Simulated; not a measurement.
Start from `[CH3][Al]([Cl])[I]` and change one atom or group to get `[CH3][Al]([Cl])[GaH2]`.

PBE0-D4/def2-TZVP geometries, multiplicity 1.

Elements past krypton have def2 core potentials. Scalar relativity is left out up to krypton.

```tsv
property	`[CH3][Al]([Cl])[I]`
LUMO energy (PBE0/def2-TZVPP) / eV	-1.20
size of the dipole moment (B3LYP/def2-TZVPP) / D	1.83
LUMO energy (PBE/def2-TZVPP) / eV	-1.94
HOMO–LUMO gap (PBE/def2-TZVPP) / eV	4.73
HOMO energy (PBE0/def2-TZVPP) / eV	-7.82
HOMO–LUMO gap (PBE0/def2-TZVPP) / eV	6.62
```

Task: What does the change do to each property? (Best estimate.)

Result: Computed: 
| property | `[CH3][Al]([Cl])[GaH2]` | shift |
| --- | --- | --- |
| LUMO energy (PBE0/def2-TZVPP) / eV | -2.20 | -1.00 |
| size of the dipole moment (B3LYP/def2-TZVPP) / D | 1.88 | 0.05 |
| LUMO energy (PBE/def2-TZVPP) / eV | -2.98 | -1.04 |
| HOMO–LUMO gap (PBE/def2-TZVPP) / eV | 2.99 | -1.74 |
| HOMO energy (PBE0/def2-TZVPP) / eV | -7.01 | 0.81 |
| HOMO–LUMO gap (PBE0/def2-TZVPP) / eV | 4.81 | -1.81 |

With PBE0 the HOMO rises by 0.81 eV and the LUMO falls by 1.00 eV, so the gap narrows by about 1.81 eV. PBE moves the HOMO by 0.70 eV and ωB97M-V by 0.96 eV. Dipoles are sizes alone; their direction can turn.

B3LYP here is the variant with VWN-RPA as its local correlation; programs differ in this.

Spin–orbit coupling is left out; it splits and shifts lone-pair levels of the heavy atoms by tenths of an eV.

Positive LUMOs are unbound, so they and the gaps depend on the basis.

Wall-clock times of runs on species here (7 to 9 atoms): PBE0-D4/def2-TZVPP single point (2 runs), 3.7 to 5.5 s each on 2 threads; PBE0-D4/def2-TZVP vibrational analysis (2 runs), 46 s to 2.1 min each on 2 threads, plus one NVIDIA H100 GPU for one of the runs. The processor was AMD EPYC 7R13 (where recorded). Some hosts and some GPUs were shared, so the times are rough. The program was a development build.
